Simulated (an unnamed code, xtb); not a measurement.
Relative energy of two structures of C2H4FLiSi

Structure X is `[Li][Si]1(F)CC1`, a singlet and structure Y is a singlet given by its coordinates. Both are isolated molecules in the gas phase, relaxed with r2SCAN-D4/def2-SVP.

X (Å):

```xyz
9

C    -1.3899    0.0127   -1.3930
C    -1.6775    1.2693   -0.5715
F    -0.3117   -0.5122    1.2087
Li   -3.7386   -1.4272    1.4103
Si   -1.7777   -0.3392    0.4317
H    -2.1037   -0.2510   -2.1842
H    -0.3476   -0.1330   -1.7059
H    -0.8174    1.9198   -0.3645
H    -2.5826    1.8399   -0.8167
```

Y (Å):

```tsv
atom	x (Å)	y (Å)	z (Å)
C	-0.8722	-0.3426	-0.7144
C	-1.2174	-1.5206	-1.2666
F	0.0280	1.7557	0.6313
Li	-1.1196	1.6888	-0.8075
Si	0.2192	0.0334	0.6848
H	-0.8662	-2.5143	-0.9323
H	-1.9050	-1.5761	-2.1290
H	1.7066	-0.0970	0.5668
H	-0.1932	-0.2603	2.0944
```

Close contacts (Å): C1–C2 1.35, C1–Li4 2.05, C1–Si5 1.81, F3–Li4 1.84, F3–Si5 1.73, Li4–Si5 2.60, C2–H6 1.11, C2–H7 1.10, Si5–H8 1.50, Si5–H9 1.50.

Estimate which is lower in electronic energy at CCSD(T)/def2-SVP + ΔMP2/def2-TZVPP, and by roughly how much.

The CCSD(T)/def2-SVP + ΔMP2/def2-TZVPP calculation puts structure Y lower, by 25.2 kJ/mol.

The same difference at several levels:

| level | geometry | E(Y) − E(X) (kJ/mol) | departure from the last row (kJ/mol) | job, with rough time for the two |
| --- | --- | --- | --- | --- |
| r2SCAN-D4/def2-SVP | r2SCAN-D4/def2-SVP | −28.1 | −2.9 | optimisation, 87 s |
| HF/def2-SVP | r2SCAN-D4/def2-SVP | −57.1 | −31.9 | part of the CCSD(T) run |
| MP2/def2-SVP | r2SCAN-D4/def2-SVP | −39.2 | −14.0 | part of the CCSD(T) run |
| CCSD(T)/def2-SVP | r2SCAN-D4/def2-SVP | −47.5 | −22.3 | single point |
| CCSD(T)/def2-SVP + ΔMP2/def2-TZVPP | r2SCAN-D4/def2-SVP | −25.2 |  | single point, 31 s |

The levels shown agree on the order. The largest departure from CCSD(T)/def2-SVP + ΔMP2/def2-TZVPP is that of HF/def2-SVP, 31.9 kJ/mol. Levels run at GFN2-xTB geometries aren't shown. The last row adds to CCSD(T) the change of the MP2 difference between the two basis sets, here +22.3 kJ/mol, a large step that makes the value less sure.

With harmonic frequencies from r2SCAN-D4/def2-SVP (ideal gas, rigid rotor, one conformer each, 298.15 K, 1 atm): on the last row, ΔE + ΔZPE = −37.7, ΔH = −38.2, ΔG = −36.1 kJ/mol.

The correlated steps freeze 8 core orbitals; the last core shell of Li is correlated, in a basis made for valence electrons. Programs: unnamed code; the last row on 1 thread of Arm Neoverse V1 on a shared host.

Run times: 14 timed runs behind this (inputs of 9 atoms), each on one thread of Arm Neoverse V1. The machines were shared with other jobs. The unnamed code was a development build.
